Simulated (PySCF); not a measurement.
**TDDFT excited states: C7H13FO**

Species: C7H13FO.
SMILES: `CC(C)(C)CCC(=O)F`

Theory: TDDFT B3LYP/def2-SVPD, vertical, gas phase, core orbitals frozen in the response in PySCF 2.14.0, density-fitted response routines. Isolated species at its PBE0-D3(BJ)/def2-SVP geometry (one conformer only). Torsions of this conformer, `[CH3:1][C:2]([CH3:3])([CH3:4])[CH2:5][CH2:6][C:7](=[O:8])[F:9]`: C1–C2–C5–C6 68°, C2–C5–C6–C7 87°, C5–C6–C7–O8 19°.

Q: Predict the UV-vis stick spectrum at this level.

A: 

```json
{"state": "S1", "E (eV)": "6.02", "λ (nm)": "205.8", "f": "0.0011", "main configurations (H = HOMO, L = LUMO)": "H→L (87%), H-1→L (10%)"}
{"state": "S2", "E (eV)": "7.33", "λ (nm)": "169.1", "f": "0.0090", "main configurations (H = HOMO, L = LUMO)": "H-1→L (89%), H→L (10%)"}
{"state": "S3", "E (eV)": "7.43", "λ (nm)": "166.8", "f": "0.0095", "main configurations (H = HOMO, L = LUMO)": "H-2→L (83%), H-3→L (15%)"}
{"state": "S4", "E (eV)": "7.46", "λ (nm)": "166.2", "f": "0.0006", "main configurations (H = HOMO, L = LUMO)": "H-3→L (82%), H-2→L (15%)"}
{"state": "S5", "E (eV)": "7.97", "λ (nm)": "155.5", "f": "0.022", "main configurations (H = HOMO, L = LUMO)": "H→L+1 (94%)"}
{"state": "S6", "E (eV)": "8.24", "λ (nm)": "150.4", "f": "0.0036", "main configurations (H = HOMO, L = LUMO)": "H-4→L (68%)"}
{"state": "S7", "E (eV)": "8.28", "λ (nm)": "149.8", "f": "0.028", "main configurations (H = HOMO, L = LUMO)": "H-1→L+1 (87%)"}
{"state": "S8", "E (eV)": "8.33", "λ (nm)": "148.9", "f": "0.031", "main configurations (H = HOMO, L = LUMO)": "H-2→L+1 (95%)"}
{"state": "S9", "E (eV)": "8.39", "λ (nm)": "147.8", "f": "0.064", "main configurations (H = HOMO, L = LUMO)": "H-3→L+1 (98%)"}
{"state": "S10", "E (eV)": "8.47", "λ (nm)": "146.3", "f": "0.0017", "main configurations (H = HOMO, L = LUMO)": "H-6→L (58%), H-5→L (22%), H-4→L (10%)"}
```

Triplets, Tamm–Dancoff:

```
state  E (eV)  λ (nm)  main configurations (H = HOMO, L = LUMO)
   T1    5.46   227.1                    H→L (86%), H-1→L (11%)
   T2    6.52   190.1                  H-7→L (58%), H-1→L (14%)
   T3    7.29   170.0     H-1→L (63%), H-3→L (12%), H-7→L (11%)
   T4    7.37   168.3      H-2→L (55%), H-3→L (23%), H-1→L (9%)
```

The lowest singlet comes at 206 nm (581 kJ/mol) in the ultraviolet; it is very weak; its leading configuration is HOMO→LUMO (87%). The most intense listed level is S9 at 8.39 eV (148 nm, f = 0.064), 2.37 eV above S1. Löwdin shares by element: HOMO oxygen 56%, carbon 16% or more, fluorine 8% (atoms not listed hold the other 21%); LUMO carbon 47% or more, oxygen 31%, fluorine 10%. The listed states span 2.45 eV, and the widest gap between neighbours is 1.31 eV (S1 to S2). The oscillator strengths of these states sum to 0.170; summed over the whole spectrum of an exact calculation they would give the number of electrons, 72 (Thomas–Reiche–Kuhn). Weighted by f, the mean energy of these states is 8.18 eV. Singlets were solved by full linear response, triplets in the Tamm–Dancoff approximation.

The run took 8.7 min on Arm Neoverse V2, one thread, shared host with 32 logical CPUs at a one-minute load of 11, and the process peaked at 1.2 GiB of memory.
